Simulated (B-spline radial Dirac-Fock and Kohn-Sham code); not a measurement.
## Ac⁴⁺: non-radiative channels of the 3d5/2 vacancy

System: the Ac⁴⁺ ion, [Xe] 4f14 5d10 6s2 6p5.

The run's input, task.json:

```json
{"items": [{
  "Z": 89,
  "q": 4,
  "cfg": [[1, 0, 2], [2, 0, 2], [2, 1, 6], [3, 0, 2], [3, 1, 6], [3, 2, 10], [4, 0, 2], [4, 1, 6], [4, 2, 10], [4, 3, 14], [5, 0, 2], [5, 1, 6], [5, 2, 10], [6, 0, 2], [6, 1, 5]],
  "A": 227,
  "rrms": 5.6697,
  "do": ["binding", "quiet", "decay"],
  "holes": ["K", "L1", "L2", "L3", "M1", "M2", "M3", "M4", "M5", "N1", "N2", "N3", "N4", "N5", "N6", "N7"]
}]}
```

Launch: `python xray_run.py task.json out`

Method: one-electron (LDA, Dirac) transition rates at Dirac-Fock energies. Computed with a B-spline atomic structure program. Kinetic energies are configuration averages from the vacuum level; the two-hole energies are estimated from single-hole states.

```tsv
transition	kinetic energy (eV)	width (meV)	share (%)
M5-N1N5	1215.9	109	3.4
M5-N2N5	1369.4	111	3.4
M5-N1N7	1551.6	55.8	1.7
M5-N3N5	1565.2	163	5.0
M5-N2N7	1706.0	32.7	1.0
M5-N4N5	1810.9	233	7.2
M5-N5N5	1847.2	258	8.0
M5-N4N7	2147.8	138	4.2
M5-N5N6	2175.1	214	6.6
M5-N5N7	2186.1	346	10.7
M5-N5O3	–	36.1	1.1
M5-N5O4	2424.7	40.5	1.3
M5-N5O5	2431.7	76.6	2.4
M5-N6N7	2511.6	591	18.2
M5-N7N7	2521.2	404	12.5
M5-N7O5	2769.0	47.7	1.5
```

A dash stands for an energy that rests on an unreliable hole state.

The listed channels hold 88 % of the non-radiative rate. Summed by principal shells, of 3.24 eV in all: MNN 85.8 %, MNO 12.8 %, MOO 0.7 %, MNP 0.7 %.
